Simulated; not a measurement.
Computed with an electronic-structure code on PBE0-D4/def2-TZVP structures; ΔE is electronic, products minus reactants. CBS: MP2 limit from def2 TZ/QZ plus the TZ coupled-cluster correction, frozen cores. This one scheme is used for every species. Functionals use def2-TZVPP. For Ge outer-core shells are correlated without core-valence functions, which leaves a few kJ/mol of doubt a bond. Scalar relativity is left out up to krypton. One conformer a species, not always the lowest.

`[OH][GeH]([F])[CH2]Cl` + HCl → `[OH][GeH]([Cl])[CH2]Cl` + H–F  (ligand exchange at a Ge–F bond)

(1) Is it downhill or uphill in electronic energy at CCSD(T)/CBS, and by how much? (An estimate is asked.)

(2) What do these levels give: PBE0-D4, B2PLYP, r2SCAN, SCS-MP2/def2-TZVPP, MP2/def2-QZVPP, SCS-MP2/def2-QZVPP? (An estimate is asked.)

Largest T1 diagnostic among the species: 0.011.

Answers

(1) The program gave: Downhill: ΔE = -12.8 kJ/mol.

(2) Computed: PBE0-D4 -15.9, B2PLYP -5.4, r2SCAN -7.1, SCS-MP2/def2-TZVPP -8.2, MP2/def2-QZVPP -16.4, SCS-MP2/def2-QZVPP -9.8 kJ/mol.

The D4 term adds −6.1 kJ/mol with B3LYP and −3.4 kJ/mol with PBE0; it sums over pairs of atoms, weighted by their polarisabilities, and B3LYP, whose exchange is more repulsive, gets the larger term. From PBE to PBE0 (25 % exact exchange), in def2-TZVPP and without D4, ΔE moves by −3.2 kJ/mol. In def2-TZVPP, CCSD(T) changes the Hartree–Fock value by −7.5 kJ/mol (the triples alone add −1.6 kJ/mol) and MP2 changes it by −13.4 kJ/mol.

B3LYP here is the variant with VWN-RPA as its local correlation; programs differ in this.

Wall times of runs on species here (2 to 9 atoms): CCSD(T)/def2-QZVPP single point (2 runs), 0.75 to 0.95 s each on 2 threads; PBE0-D4/def2-TZVPP single point (4 runs), 0.15 to 5 s each on 2 to 4 threads; PBE0-D4/def2-TZVP relaxation (4 runs), 0.65 to 50 s each on 2 to 4 threads; CCSD(T)/def2-TZVPP single point (4 runs), 0.25 s to 5.1 min each on 2 to 4 threads. They ran on Arm Neoverse V1 or Arm Neoverse V2 (where recorded). Some hosts were shared, and the program was a development build.
